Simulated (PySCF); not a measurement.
# Atomic charges against the basis set

Species: C₃H₇NOSi.
SMILES with atom numbers: `[CH3:1][O:2][SiH2:3][CH2:4][C:5]#[N:6]` (hydrogens: H7, H8, H9 on C1; H10, H11 on Si3; H12, H13 on C4)

PBE0 throughout (PySCF), one geometry, spherical d and f functions. One conformer (not necessarily the lowest) at the PBE0-D3(BJ)/def2-SVP geometry, without solvent, vibrations or thermal averaging. Atoms taken as equivalent share a column and are averaged. The first 7 of 9 kinds of atom are listed.

Mulliken charges (e):

```json
{"basis": "STO-3G", "functions": "41", "C1": "-0.133", "O2": "-0.373", "Si3": "+0.760", "C4": "-0.326", "C5": "+0.061", "N6": "-0.205", "H7/H8/H9": "+0.077"}
{"basis": "6-31G", "functions": "72", "C1": "-0.206", "O2": "-0.739", "Si3": "+0.990", "C4": "-0.721", "C5": "+0.184", "N6": "-0.300", "H7/H8/H9": "+0.172"}
{"basis": "pcSseg-0", "functions": "72", "C1": "-0.295", "O2": "-0.860", "Si3": "+1.148", "C4": "-0.892", "C5": "+0.108", "N6": "-0.381", "H7/H8/H9": "+0.224"}
{"basis": "6-31G*", "functions": "102", "C1": "-0.260", "O2": "-0.577", "Si3": "+0.735", "C4": "-0.662", "C5": "+0.257", "N6": "-0.363", "H7/H8/H9": "+0.176"}
{"basis": "cc-pVDZ", "functions": "123", "C1": "+0.076", "O2": "-0.430", "Si3": "+0.511", "C4": "-0.174", "C5": "-0.095", "N6": "-0.137", "H7/H8/H9": "+0.048"}
{"basis": "def2-SVP", "functions": "123", "C1": "+0.127", "O2": "-0.511", "Si3": "+0.649", "C4": "-0.258", "C5": "-0.196", "N6": "-0.031", "H7/H8/H9": "+0.046"}
{"basis": "aug-cc-pVDZ", "functions": "205", "C1": "+0.899", "O2": "-0.875", "Si3": "+0.253", "C4": "+0.307", "C5": "-0.011", "N6": "-0.328", "H7/H8/H9": "-0.208"}
{"basis": "6-311+G(2d,p)", "functions": "212", "C1": "-0.320", "O2": "-0.582", "Si3": "+0.907", "C4": "-0.627", "C5": "+0.185", "N6": "-0.317", "H7/H8/H9": "+0.153"}
{"basis": "def2-TZVP", "functions": "234", "C1": "-0.221", "O2": "-0.344", "Si3": "+0.374", "C4": "-0.212", "C5": "-0.247", "N6": "-0.020", "H7/H8/H9": "+0.127"}
{"basis": "cc-pVTZ", "functions": "282", "C1": "-0.098", "O2": "-0.310", "Si3": "+0.367", "C4": "-0.249", "C5": "-0.092", "N6": "-0.080", "H7/H8/H9": "+0.085"}
{"basis": "IGLO-III", "functions": "289", "C1": "-0.286", "O2": "-0.461", "Si3": "+0.940", "C4": "-0.393", "C5": "+0.095", "N6": "-0.313", "H7/H8/H9": "+0.130"}
{"basis": "pcSseg-2", "functions": "321", "C1": "+0.140", "O2": "-0.566", "Si3": "+0.821", "C4": "-0.253", "C5": "-0.018", "N6": "-0.157", "H7/H8/H9": "+0.038"}
```

IAO charges (e):

```json
{"basis": "STO-3G", "functions": "41", "C1": "-0.261", "O2": "-0.457", "Si3": "+0.905", "C4": "-0.538", "C5": "+0.071", "N6": "-0.173", "H7/H8/H9": "+0.123"}
{"basis": "6-31G", "functions": "72", "C1": "-0.233", "O2": "-0.594", "Si3": "+0.882", "C4": "-0.571", "C5": "+0.126", "N6": "-0.245", "H7/H8/H9": "+0.146"}
{"basis": "pcSseg-0", "functions": "72", "C1": "-0.215", "O2": "-0.591", "Si3": "+0.896", "C4": "-0.584", "C5": "+0.126", "N6": "-0.245", "H7/H8/H9": "+0.140"}
{"basis": "6-31G*", "functions": "102", "C1": "-0.195", "O2": "-0.628", "Si3": "+1.013", "C4": "-0.589", "C5": "+0.137", "N6": "-0.254", "H7/H8/H9": "+0.137"}
{"basis": "cc-pVDZ", "functions": "123", "C1": "-0.193", "O2": "-0.623", "Si3": "+1.001", "C4": "-0.586", "C5": "+0.130", "N6": "-0.245", "H7/H8/H9": "+0.136"}
{"basis": "def2-SVP", "functions": "123", "C1": "-0.185", "O2": "-0.622", "Si3": "+1.017", "C4": "-0.586", "C5": "+0.129", "N6": "-0.244", "H7/H8/H9": "+0.133"}
{"basis": "aug-cc-pVDZ", "functions": "205", "C1": "-0.201", "O2": "-0.637", "Si3": "+1.008", "C4": "-0.592", "C5": "+0.141", "N6": "-0.262", "H7/H8/H9": "+0.140"}
{"basis": "6-311+G(2d,p)", "functions": "212", "C1": "-0.204", "O2": "-0.647", "Si3": "+1.041", "C4": "-0.603", "C5": "+0.143", "N6": "-0.264", "H7/H8/H9": "+0.142"}
{"basis": "def2-TZVP", "functions": "234", "C1": "-0.201", "O2": "-0.648", "Si3": "+1.053", "C4": "-0.606", "C5": "+0.142", "N6": "-0.263", "H7/H8/H9": "+0.141"}
{"basis": "cc-pVTZ", "functions": "282", "C1": "-0.203", "O2": "-0.643", "Si3": "+1.039", "C4": "-0.604", "C5": "+0.140", "N6": "-0.260", "H7/H8/H9": "+0.141"}
{"basis": "IGLO-III", "functions": "289", "C1": "-0.204", "O2": "-0.649", "Si3": "+1.051", "C4": "-0.607", "C5": "+0.143", "N6": "-0.264", "H7/H8/H9": "+0.142"}
{"basis": "pcSseg-2", "functions": "321", "C1": "-0.202", "O2": "-0.648", "Si3": "+1.052", "C4": "-0.606", "C5": "+0.143", "N6": "-0.264", "H7/H8/H9": "+0.141"}
```

Some averages cover members that differ in this geometry, most widely: H7/H8/H9, Mulliken in aug-cc-pVDZ -0.308 to -0.158; H7/H8/H9, IAO in 6-31G +0.135 to +0.168; H7/H8/H9, IAO in pcSseg-0 +0.130 to +0.161; H7/H8/H9, Mulliken in 6-31G +0.163 to +0.191 e.

Problem. Which scheme is steadiest as the basis changes?

Solution. Largest range over the bases for any column: IAO 0.19 e, Mulliken 1.22 e. IAO charges move least and Mulliken charges most, counted in e. Without the minimal STO-3G basis the ranges are IAO 0.17, Mulliken 1.22 e.

Problem. How much do the charges still move between the two largest bases, IGLO-III and pcSseg-2?

Solution. At most, over all atoms: Mulliken 0.425 e, IAO 0.002 e.

Problem. What do the same runs give for the total energy, the frontier levels and the dipole moment?

Solution. 
```csv
basis,energy (Eh),HOMO (eV),LUMO (eV),μ (D)
STO-3G,-531.0769,-4.46,4.25,3.38
6-31G,-537.4537,-8.16,0.39,4.28
pcSseg-0,-536.6752,-8.30,0.37,4.73
6-31G*,-537.5745,-8.33,0.45,4.50
cc-pVDZ,-537.6058,-8.33,0.47,4.38
def2-SVP,-537.3228,-8.44,0.45,4.51
aug-cc-pVDZ,-537.6252,-8.52,-0.31,4.62
"6-311+G(2d,p)",-537.6857,-8.58,-0.22,4.69
def2-TZVP,-537.7109,-8.58,0.01,4.68
cc-pVTZ,-537.7027,-8.53,0.15,4.62
IGLO-III,-537.7154,-8.58,-0.02,4.72
pcSseg-2,-537.7173,-8.61,-0.11,4.70
```

The dipole is fixed by the density alone, so its range of 1.35 D shows that the density itself changes with the basis, not only its division among atoms.

Timing: 12 timed runs behind this (inputs of 13 atoms) needed 5.3 to 76 s of wall time each (median 26 s), on one thread of Arm Neoverse N1. For example: PBE0/STO-3G NMR shielding, 5.3 s; PBE0/6-31G NMR shielding, 10 s; PBE0/def2-SVP NMR shielding, 16 s; PBE0/aug-cc-pVDZ NMR shielding, 37 s; PBE0/IGLO-III NMR shielding, 56 s; PBE0/pcSseg-2 NMR shielding, 76 s. The times give a sense of scale, and aren't a controlled comparison. The hosts were shared with other jobs.
